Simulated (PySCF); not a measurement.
Here is a job for PySCF.
```python
from pyscf import gto, scf, dft

mol = gto.Mole()
mol.atom = '''
    Ge   -0.00000000   -0.00000000    0.00000000
    H    -0.67646658   -0.62768487   -1.22444324
    H     0.64960409   -0.61379055    1.24584600
    H    -1.22136068    0.65887921    0.65193009
    H     1.24822317    0.58259622   -0.67333286
'''
mol.basis = '6-31g*'
mol.charge = 1
mol.spin = 1
mol.verbose = 4
mol.build()

mf = dft.UKS(mol)
mf.xc = 'b3lyp'
mf.kernel()
mf.analyze()
```

### Question
Give the total energy at the level B3LYP/6-31G* in PySCF.

### Answer
-2078.7247 Eh

### Question
Predict the number of basis functions from B3LYP/6-31G*.

### Answer
40

### Question
Predict the HOMO energy from B3LYP/6-31G*.

### Answer
-16.36 eV

### Question
What is the computed nuclear repulsion energy (B3LYP/6-31G*)?

### Answer
45.4595 Eh

These values belong to the state on which the SCF converged, which isn't shown to be the lowest.
